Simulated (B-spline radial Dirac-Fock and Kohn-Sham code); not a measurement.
# At³⁺: non-radiative channels of the K vacancy

System: the At³⁺ ion, [Xe] 4f14 5d10 6s2 6p2.

Input of the calculation (task.json; shells as n, l, electrons):

```json
{"items": [{
  "Z": 85,
  "q": 3,
  "cfg": [[1, 0, 2], [2, 0, 2], [2, 1, 6], [3, 0, 2], [3, 1, 6], [3, 2, 10], [4, 0, 2], [4, 1, 6], [4, 2, 10], [4, 3, 14], [5, 0, 2], [5, 1, 6], [5, 2, 10], [6, 0, 2], [6, 1, 2]],
  "A": 210,
  "rrms": 5.5391,
  "do": ["binding", "quiet", "decay"],
  "holes": ["K", "L1", "L2", "L3", "M1", "M2", "M3", "M4", "M5", "N1", "N2", "N3", "N4", "N5", "N6", "N7"]
}]}
```

Launch: `python xray_run.py task.json out`

The computed values come from a B-spline atomic structure program: a relativistic independent-particle model: LDA orbitals of the hole state, radiative multipoles to third order, Auger rates from the Coulomb interaction with a continuum orbital, Dirac-Fock energies. Kinetic energies are configuration averages from the vacuum level; the two-hole energies are estimated from single-hole states. The rates lack the Breit term, which in heavy atoms raises K-L1L1 and K-L1L2.

| transition | kinetic energy (eV) | width (meV) | share (%) |
| --- | --- | --- | --- |
| K-L1L1 | 60429.8 | 164 | 9.0 |
| K-L1L2 | 61146.9 | 248 | 13.6 |
| K-L1L3 | 63743.7 | 169 | 9.2 |
| K-L2L3 | 64397.3 | 380 | 20.8 |
| K-L3L3 | 66989.6 | 135 | 7.4 |
| K-L1M1 | 73767.6 | 66.4 | 3.6 |
| K-L1M2 | 74071.0 | 56.8 | 3.1 |
| K-L2M3 | 75373.5 | 76.2 | 4.2 |
| K-L3M2 | 77349.5 | 67.6 | 3.7 |
| K-L3M3 | 77951.3 | 54.8 | 3.0 |

The listed channels hold 78 % of the non-radiative rate. Summed by principal shells, of 1.83 eV in all: KLL 61.2 %, KLM 26.2 %, KLN 6.5 %, KMM 2.7 %, KLO 1.4 %, KMN 1.3 %.
